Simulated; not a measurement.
All-electron atom: the protactinium ion Pa+ in [Rn] 5f2 7s0.5 7p1.5 (fractional occupations, a model configuration).

Method: scalar-relativistic Kohn-Sham, r2SCAN, spin-polarised, spherical densities, finite nucleus; open shells are filled with parallel spins first (spin-orbit coupling, left out, can overturn this in heavy ions); meta-GGA in the generalised Kohn-Sham scheme; Fermi nuclear charge, rms radius 5.6995 fm; computed with a radial shooting solver on a logarithmic mesh with Libxc functionals.

Energy parts (eV):
| part | energy |
|---|---|
| total | -739971.20 |
| kinetic | 865367.27 |
| electron-nucleus | -1867981.06 |
| Hartree | 275234.23 |
| exchange-correlation | -12591.64 |

Orbitals (lengths in bohr, moments of r in powers of bohr; <r^-3> diverges for s and p1/2; r(90%) holds 90 % of the orbital's charge):
[
 {"orbital": "1s up", "occ.": "1", "eigenvalue (eV)": "-113026.4", "<r^-3>": "-", "r(90%)": "0.0257"},
 {"orbital": "1s down", "occ.": "1", "eigenvalue (eV)": "-113026.4", "<r^-3>": "-", "r(90%)": "0.0257"},
 {"orbital": "2s down", "occ.": "1", "eigenvalue (eV)": "-21088.95", "<r^-3>": "-", "r(90%)": "0.0910"},
 {"orbital": "2s up", "occ.": "1", "eigenvalue (eV)": "-21088.95", "<r^-3>": "-", "r(90%)": "0.0910"},
 {"orbital": "2p up", "occ.": "3", "eigenvalue (eV)": "-17594.39", "<r^-3>": "45370", "r(90%)": "0.0885"},
 {"orbital": "2p down", "occ.": "3", "eigenvalue (eV)": "-17594.38", "<r^-3>": "45370", "r(90%)": "0.0885"},
 {"orbital": "3s up", "occ.": "1", "eigenvalue (eV)": "-5325.531", "<r^-3>": "-", "r(90%)": "0.221"},
 {"orbital": "3s down", "occ.": "1", "eigenvalue (eV)": "-5325.303", "<r^-3>": "-", "r(90%)": "0.221"},
 {"orbital": "3p up", "occ.": "3", "eigenvalue (eV)": "-4348.979", "<r^-3>": "10980", "r(90%)": "0.231"},
 {"orbital": "3p down", "occ.": "3", "eigenvalue (eV)": "-4348.742", "<r^-3>": "10980", "r(90%)": "0.231"},
 {"orbital": "3d up", "occ.": "5", "eigenvalue (eV)": "-3482.992", "<r^-3>": "1229", "r(90%)": "0.217"},
 {"orbital": "3d down", "occ.": "5", "eigenvalue (eV)": "-3482.814", "<r^-3>": "1229", "r(90%)": "0.217"},
 {"orbital": "4s up", "occ.": "1", "eigenvalue (eV)": "-1362.120", "<r^-3>": "-", "r(90%)": "0.466"},
 {"orbital": "4s down", "occ.": "1", "eigenvalue (eV)": "-1361.990", "<r^-3>": "-", "r(90%)": "0.466"},
 {"orbital": "4p up", "occ.": "3", "eigenvalue (eV)": "-1041.752", "<r^-3>": "2867", "r(90%)": "0.506"},
 {"orbital": "4p down", "occ.": "3", "eigenvalue (eV)": "-1041.656", "<r^-3>": "2866", "r(90%)": "0.506"},
 {"orbital": "4d up", "occ.": "5", "eigenvalue (eV)": "-711.9701", "<r^-3>": "292.0", "r(90%)": "0.538"},
 {"orbital": "4d down", "occ.": "5", "eigenvalue (eV)": "-711.8573", "<r^-3>": "291.9", "r(90%)": "0.538"},
 {"orbital": "4f up", "occ.": "7", "eigenvalue (eV)": "-361.2339", "<r^-3>": "64.63", "r(90%)": "0.562"},
 {"orbital": "4f down", "occ.": "7", "eigenvalue (eV)": "-361.0233", "<r^-3>": "64.62", "r(90%)": "0.562"},
 {"orbital": "5s up", "occ.": "1", "eigenvalue (eV)": "-308.1818", "<r^-3>": "-", "r(90%)": "0.966"},
 {"orbital": "5s down", "occ.": "1", "eigenvalue (eV)": "-307.4780", "<r^-3>": "-", "r(90%)": "0.965"},
 {"orbital": "5p up", "occ.": "3", "eigenvalue (eV)": "-210.2724", "<r^-3>": "656.9", "r(90%)": "1.10"},
 {"orbital": "5p down", "occ.": "3", "eigenvalue (eV)": "-209.2645", "<r^-3>": "660.6", "r(90%)": "1.09"},
 {"orbital": "5d up", "occ.": "5", "eigenvalue (eV)": "-104.6142", "<r^-3>": "54.25", "r(90%)": "1.32"},
 {"orbital": "5d down", "occ.": "5", "eigenvalue (eV)": "-103.2290", "<r^-3>": "54.72", "r(90%)": "1.32"},
 {"orbital": "6s up", "occ.": "1", "eigenvalue (eV)": "-56.4803", "<r^-3>": "-", "r(90%)": "2.14"},
 {"orbital": "6s down", "occ.": "1", "eigenvalue (eV)": "-55.0190", "<r^-3>": "-", "r(90%)": "2.16"},
 {"orbital": "6p up", "occ.": "3", "eigenvalue (eV)": "-32.4782", "<r^-3>": "110.1", "r(90%)": "2.63"},
 {"orbital": "6p down", "occ.": "3", "eigenvalue (eV)": "-31.3788", "<r^-3>": "107.1", "r(90%)": "2.64"},
 {"orbital": "5f up", "occ.": "2", "eigenvalue (eV)": "-11.6024", "<r^-3>": "4.901", "r(90%)": "2.47"},
 {"orbital": "7s up", "occ.": "0.5", "eigenvalue (eV)": "-11.2700", "<r^-3>": "-", "r(90%)": "5.42"},
 {"orbital": "5f down", "occ.": "0", "eigenvalue (eV)": "-9.8546", "<r^-3>": "4.958", "r(90%)": "2.46"},
 {"orbital": "7p up", "occ.": "1.5", "eigenvalue (eV)": "-7.1093", "<r^-3>": "13.52", "r(90%)": "6.68"}
]

The highest occupied level is 7p up at -7.109 eV. The configuration is held as typed, so some empty levels lie below it. Spin moment in Bohr magnetons: 4.

Time and hardware: the calculation behind this took 0.28 s of wall time on one thread (processor not recorded).
